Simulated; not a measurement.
Reaction (isomerisation): `C[SiH](F)SS` → `C[Si](F)(S)S`

Gas-phase electronic energies from the program, PBE0-D4/def2-TZVP geometries. CCSD(T)/CBS is the MP2 limit (def2-TZVPP, def2-QZVPP) plus CCSD(T) − MP2 in def2-TZVPP, frozen cores. DFT in def2-TZVPP. One conformer a species, not always the lowest.

```
       species  PBE0 energy (Eh)
 `C[SiH](F)SS`       -1226.49927
`C[Si](F)(S)S`       -1226.54004
```

Q: Work out ΔE.

A: ΔE = (-1226.54004) − (-1226.49927) = -0.04077 Eh = -107.0 kJ/mol. CCSD(T)/CBS gives -109.1 kJ/mol.

Largest T1 diagnostic among the species: 0.012.

From PBE to PBE0 (25 % exact exchange), in def2-TZVPP and without D4, ΔE moves by −5.4 kJ/mol.

Wall-clock times of runs on species here: CCSD(T)/def2-TZVPP single point (2 runs), 2 to 2.6 min each. They ran on 4 threads of AMD EPYC 7B13. Shared hosts; development build.
